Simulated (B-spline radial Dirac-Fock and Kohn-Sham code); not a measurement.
# Scattering functions of No²⁹⁺

System: No²⁹⁺ in the configuration 1s2 2s2 2p6 3s2 3p6 3d10 4s2 4p6 4d10 4f14 5s2 5p6 5d5.

Calculated with a radial atomic solver, using configuration-average Dirac-Fock orbitals. f₀ is the Fourier transform of the spherical electron density, S the Waller-Hartree incoherent function, and s = sin θ/λ.

| s (Å⁻¹) | f₀ | S |
| --- | --- | --- |
| 0 | 73.000 | 0.000 |
| 0.08 | 72.598 | 0.331 |
| 0.1 | 72.373 | 0.514 |
| 0.12 | 72.101 | 0.735 |
| 0.14 | 71.782 | 0.991 |
| 0.16 | 71.416 | 1.283 |
| 0.19 | 70.786 | 1.779 |
| 0.22 | 70.062 | 2.341 |
| 0.26 | 68.961 | 3.177 |
| 0.3 | 67.720 | 4.095 |
| 0.35 | 65.999 | 5.328 |
| 0.41 | 63.733 | 6.888 |
| 0.48 | 60.891 | 8.761 |
| 0.56 | 57.503 | 10.904 |
| 0.66 | 53.246 | 13.527 |
| 0.77 | 48.749 | 16.310 |
| 0.9 | 43.901 | 19.451 |
| 1.06 | 38.763 | 23.061 |
| 1.24 | 33.998 | 26.696 |
| 1.45 | 29.474 | 30.334 |
| 1.69 | 25.258 | 33.873 |
| 1.98 | 21.197 | 37.628 |
| 2.32 | 17.712 | 41.594 |

f₀ starts at the number of electrons, 73, and has fallen to half at s ≈ 1.15 Å⁻¹. The sum of ⟨r²⟩ over the electrons is 8.576 bohr².
